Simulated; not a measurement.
Consider the ligand exchange at a Zn–S bond: `[SH][Zn][Cl]` + H–F → `[F][Zn][Cl]` + H₂S.

Computed with an electronic-structure code on PBE0-D4/def2-TZVP structures; ΔE is electronic, products minus reactants. CBS: MP2 limit from def2 TZ/QZ plus the TZ coupled-cluster correction, frozen cores. This one scheme is used for every species. DFT in def2-TZVPP. B3LYP here is the variant with VWN-RPA as its local correlation; programs differ in this. HSE06 is defined as in plane-wave codes. Scalar relativity is left out up to krypton. One conformer a species, not always the lowest.

```tsv
level	ΔE (kJ/mol)	difference from CCSD(T)/CBS
LDA (SPW92)	39.9	7.4
PBE-D4	34.5	2.0
BLYP-D4	23.9	-8.6
r2SCAN-D4	31.0	-1.5
B97M-V	24.4	-8.1
PBE0-D4	39.5	7.0
B3LYP-D4	28.9	-3.6
r2SCANh-D4	33.6	1.1
r2SCAN0-D4	36.8	4.3
HSE06-D4	39.9	7.4
BHLYP-D4	31.1	-1.4
CAM-B3LYP-D4	23.8	-8.7
ωB97X-V	25.5	-7.0
ωB97M-V	31.3	-1.2
PBE-QIDH	37.9	5.4
PBE	32.0	-0.5
BLYP	19.0	-13.5
PBE0	37.3	4.8
B3LYP	24.7	-7.8
r2SCANh	32.9	0.4
r2SCAN0	36.0	3.5
HSE06	37.7	5.2
BHLYP	26.7	-5.8
CAM-B3LYP	21.4	-11.1
LC-ωPBE	25.8	-6.7
RPA@PBE/def2-TZVPP	22.3	-10.2
MP2/def2-SVP	18.3	-14.2
CCSD/def2-SVP	12.8	-19.7
CCSD(T)/def2-SVP	14.3	-18.2
HF/def2-TZVPP	22.4	-10.1
MP2/def2-TZVPP	36.4	3.9
SCS-MP2/def2-TZVPP	27.9	-4.6
CCSD/def2-TZVPP	28.3	-4.2
CCSD(T)/def2-TZVPP	30.6	-1.9
HF/def2-QZVPP	16.5	-16.0
MP2/def2-QZVPP	35.5	3.0
SCS-MP2/def2-QZVPP	27.0	-5.5
HF/CBS(def2)	15.7	-16.8
MP2/CBS(def2)	38.4	5.9
CCSD/CBS(def2)	30.3	-2.2
CCSD(T)/CBS	32.5	0
```

(1) What do rigid-rotor, harmonic-oscillator terms from PBE0-D4/def2-TZVP frequencies (298.15 K, 1 bar) make of the CCSD(T)/CBS value? (Best estimate.)

Largest T1 diagnostic among the species: 0.016.

Results:

(1) The program gave: ΔZPE = -2.9 kJ/mol, ΔH = +28.4 kJ/mol, ΔS = -4 J/(mol·K), ΔG = +29.5 kJ/mol.

From PBE to PBE0 (25 % exact exchange), in def2-TZVPP and without D4, ΔE moves by +5.3 kJ/mol. Leaving LDA and LC-ωPBE aside and taking each functional with its dispersion term where it has one, the values spread over 16.0 kJ/mol, from CAM-B3LYP-D4 to HSE06-D4. LDA lies +7.9 kJ/mol from PBE without D4.

Wall-clock times of runs on species here (2 to 4 atoms): CCSD(T)/def2-SVP single point (2 runs), 0.15 s each on 2 threads; PBE-D4/def2-TZVPP single point (4 runs), 0.2 to 0.9 s each on 2 to 4 threads; LC-wPBE/def2-TZVPP single point (2 runs), 0.95 to 1 s each on 4 threads; r2SCANh-D4/def2-TZVPP single point (4 runs), 0.4 to 2.4 s each on 2 to 4 threads; wB97M-V/def2-TZVPP single point (4 runs), 0.55 to 4 s each on 2 to 4 threads; PBE0-D4/def2-TZVP vibrational analysis (4 runs), 1.2 to 20 s each on 2 to 4 threads. They ran on Arm Neoverse V1 or Arm Neoverse V2 (where recorded). Some hosts were shared, so the times are rough. The program was a development build.
